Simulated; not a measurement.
Polarisabilities and homonuclear dispersion coefficients (atomic units). Level of theory: scalar-relativistic Kohn-Sham, LDA (Slater exchange, Perdew-Wang correlation), spin-polarised, spherical densities, finite nucleus; open shells are filled with parallel spins first (spin-orbit coupling, left out, can overturn this in heavy ions); Fermi nuclear charge, rms radius of each element as measured or else 0.836 A^(1/3) + 0.57 fm (a radial shooting solver on a logarithmic mesh with Libxc functionals). Response by self-consistent Sternheimer equations with the Hartree and adiabatic LDA kernel, the relativistic mass of each level held fixed and spin-orbit coupling left out. For heavy and open-shell atoms this level of theory can miss by tens of per cent. "Uncoupled" leaves out the induced potential. Quadrupole and octupole values are given only where no p, d or f shell is open.

species      configuration  alpha1 (bohr^3)  alpha1, uncoupled  alpha2 (bohr^5)  alpha3 (bohr^7)      C6      C8  recommended alpha1
O3+           [He] 2s2 2p1            1.337              2.224                -                -   1.238       -                   -
Es+          [Rn] 5f11 7s1            47.07              78.89                -                -   411.5       -                   -
He+                    1s1           0.3265             0.3241           0.3145           0.7735  0.1251  0.6818                   -
Hf3+         [Xe] 4f14 5d1            6.538              10.21                -                -   30.82       -                   -
Br+      [Ar] 3d10 4s2 4p4            12.58              19.46                -                -   78.22       -                   -
Lr+          [Rn] 5f14 7s2            45.87              79.48            640.3             6281   466.9   26790                   -
Pm2+              [Xe] 4f5            11.45              26.48                -                -   61.90       -                   -
Cl            [Ne] 3s2 3p5            15.84              23.76                -                -   100.8       -        14.6 +/- 0.1
Gd3+              [Xe] 4f7            5.786              10.86                -                -   32.34       -                   -

Recommended values: Schwerdtfeger and Nagle, table of static dipole polarisabilities (2023 update), measured or computed.

Timing: 9 timed runs behind this needed 0.09 to 3.8 s of wall time each (median 1.6 s), on one thread (processor not recorded).
